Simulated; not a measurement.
CH7OPSi, SMILES `OC[SiH2]P`. The species carries charge 0 and has multiplicity 1.

```xyz
11

O     0.4474    1.8058    0.2594
C     1.0140    0.5426    0.5658
Si   -0.2614   -0.8594    0.5936
P    -1.4853   -0.9625   -1.3018
H    -0.0038    1.7354   -0.5868
H     1.8351    0.2877   -0.1200
H     1.4589    0.6359    1.5608
H     0.4323   -2.1678    0.7516
H    -1.2236   -0.6770    1.7123
H    -1.8416    0.4146   -1.2723
H    -0.3720   -0.7552   -2.1626
```

(1) What are the harmonic wavenumbers in cm⁻¹ at PBE0-D4/def2-TZVP (finite differences of forces, unscaled)? (Best estimate.)

(2) Is this a minimum?

(3) Give the ideal-gas thermochemistry at 298.15 K and 1 bar (rigid rotor, harmonic oscillator; point group C1, symmetry number 1).

(4) Rotational constants (cm⁻¹)?

Answers

(1) The calculation gave: 84, 148, 153, 272, 305, 432, 442, 575, 604, 681, 782, 811, 862, 922, 1073, 1095, 1157, 1287, 1381, 1461, 2209, 2225, 2391, 2403, 2998, 3088, 3839.

(2) Yes, all 27 modes are real.

(3) Zero-point energy 201.4 kJ/mol; H(298) − E = 222.6 kJ/mol; entropy 344.3 J/(mol·K), of which translation 165.5, rotation 111.8, vibration 66.9; G(298) − E = 120.0 kJ/mol. Modes under 100 cm⁻¹ are hindered rotations or soft bends, so the harmonic entropy is rough.

(4) 0.2256, 0.08035, 0.06422.

Wall times of runs on this molecule (11 atoms): PBE0-D4/def2-TZVP relaxation, 14 s; PBE0-D4/def2-TZVP vibrational analysis, 83 s. They ran on 4 threads of Intel Xeon Platinum 8581C. The hosts were shared with other jobs. The program was a development build.
